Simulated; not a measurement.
A set of 12 reactions (hydrolysis), with CCSD(T)/CBS values in kJ/mol:

```tsv
reaction	ΔE
`CC1(F)[SiH2][SiH2]1` + H₂O → `CC1(O)[SiH2][SiH2]1` + H–F	-4.6
`C=C=CN` + H₂O → `C=C=CO` + NH₃	19.3
`C=C(O)B(O)O` + H₂O → `C=C(O)O` + `OBO`	67.4
`[NH2][Na]` + H₂O → `[OH][Na]` + NH₃	-71.3
`CBCC` + H₂O → `CBCO` + CH₄	48.9
`C[CH2][Al]([CH3])[F]` + H₂O → `[CH3][Al]([OH])[F]` + `CC`	-154.1
`C[SiH](F)[SiH2]Cl` + H₂O → `C[SiH](O)F` + `[SiH3]Cl`	-122.2
`[BH2][GaH][OH]` + H₂O → `[OH][GaH][OH]` + BH₃	-74.8
`C[SiH](N)CS` + H₂O → `C[SiH](N)O` + CH₃SH	-102.2
`[OH][Sn][F]` + H₂O → `[OH][Sn][OH]` + H–F	31.7
`NCC(F)F` + H₂O → `OC(F)F` + CH₃NH₂	15.2
`CCC(C)(C)S` + H₂O → `CCC(C)(C)O` + H₂S	26.8
```

Calculated with an electronic-structure code (gas phase, PBE0-D4/def2-TZVP geometries, no zero-point term in ΔE). CCSD(T)/CBS adds triple-zeta CCSD(T) − MP2 to the extrapolated MP2 energy (def2 sets, frozen cores). This one scheme is used for every species. DFT in def2-TZVPP. B3LYP here is the variant with VWN-RPA as its local correlation; programs differ in this. def2 core potentials past Kr. For Ga, Na, Sn outer-core shells are correlated without core-valence functions, which leaves a few kJ/mol of doubt a bond. Scalar relativity is left out up to krypton. One conformer a species, not always the lowest.

Give the mean, mean absolute and largest difference (level minus CCSD(T)/CBS, kJ/mol) for: PBE-D4, r2SCAN-D4, PBE0-D4, ωB97M-V, B2PLYP, PBE, r2SCAN, B3LYP, SCS-MP2/def2-TZVPP, CCSD/def2-TZVPP, SCS-MP2/def2-QZVPP, HF/CBS(def2), MP2/CBS(def2), CCSD/CBS(def2). (Estimate.)

Computed: 
| level | mean | mean absolute | largest |
| --- | --- | --- | --- |
| PBE-D4 | 1.4 | 8.7 | 21.3 |
| r2SCAN-D4 | -4.6 | 6.6 | -15.1 |
| PBE0-D4 | 0.1 | 6.2 | 14.0 |
| ωB97M-V | -3.9 | 5.5 | -12.7 |
| B2PLYP | -7.1 | 8.5 | -12.7 |
| PBE | -1.3 | 9.1 | -18.4 |
| r2SCAN | -5.4 | 7.6 | -16.4 |
| B3LYP | -8.1 | 11.2 | -19.1 |
| SCS-MP2/def2-TZVPP | -6.1 | 6.1 | -16.4 |
| CCSD/def2-TZVPP | -4.9 | 5.0 | -10.0 |
| SCS-MP2/def2-QZVPP | -4.0 | 4.4 | -13.6 |
| HF/CBS(def2) | -14.9 | 18.8 | -33.2 |
| MP2/CBS(def2) | 0.2 | 4.7 | 12.7 |
| CCSD/CBS(def2) | -1.3 | 1.9 | -4.4 |

The largest T1 diagnostic in the set is 0.018, for `[OH][Sn][F]` (customary mark 0.02).

CCSD(T)/CBS is a level of theory with its own doubt, and the functionals carry their triple-zeta basis error, so these figures describe this set and don't rank the functionals.

Wall times of runs on species here (2 to 18 atoms): PBE-D4/def2-TZVPP single point (35 runs), 0.2 to 4.1 s each on 2 to 4 threads, plus one NVIDIA H100 GPU for 2 of the runs; B97M-V/def2-TZVPP single point (30 runs), 0.45 to 12 s each on 2 to 4 threads, plus one NVIDIA H100 GPU for one of the runs; PBE0-D4/def2-TZVP relaxation (35 runs), 0.6 to 55 s each on 2 to 4 threads, plus one NVIDIA H100 GPU for 2 of the runs; PBE0-D4/def2-TZVP vibrational analysis (29 runs), 0.8 s to 3.4 min each on 2 to 4 threads. They ran on various AMD EPYC, Arm Neoverse and Intel Xeon processors (where recorded). Some hosts and some GPUs were shared, and the program was a development build.
